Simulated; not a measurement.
Species: Og I. Configuration: [Rn] 5f14 6d10 7s2 7p5 6f1 (a chosen configuration; the ground configuration is not known). All-electron calculation, non-relativistic Kohn-Sham, PBEsol, spin-polarised, spherical densities, point nucleus; open shells are filled with parallel spins first (spin-orbit coupling, left out, can overturn this in heavy ions); relativity is left out, which matters for an element this heavy. Program: a radial shooting solver on a logarithmic mesh with Libxc functionals.

Radial electron density D(r) = 4 pi r^2 rho(r):

r (bohr)  D(r) (e/bohr)    spin D(r)
0.001903          34.73   -0.0000119
0.002772          60.06  -0.00000464
0.004037          94.76    0.0000557
0.00588           131.4     0.000311
0.008564          153.4      0.00114
0.01247           150.7      0.00323
0.01817           148.7      0.00673
0.02625           188.0      0.00853
0.03823           229.7      0.00302
0.05568           209.4    -0.000199
0.08109           225.3       0.0154
0.1181            217.9      0.00794
0.172             181.0       0.0203
0.2505            166.5       0.0109
0.362             80.93       0.0387
0.5272            86.87       0.0207
0.7678            37.88       0.0901
1.118             24.41       0.0588
1.629             9.026        0.247
2.372             4.437        0.605
3.455             1.549        0.285
4.992            0.1825       0.0491
7.27            0.02195       0.0189
10.59           0.03156       0.0316
15.42           0.05575       0.0557
22.46           0.02960       0.0296
32.71          0.002083      0.00208

D(r) has 6 maxima, at r = 0.00973, 0.0398, 0.0967, 0.207, 0.475, 16.8 bohr, and minima at 0.0159, 0.0623, 0.160, 0.371, 7.81 bohr, inside which lie 1.87, 11.35, 32.01, 61.92, 117.25 electrons.

Timing: the run behind this took 0.8 s (wall time) on one thread (processor not recorded).
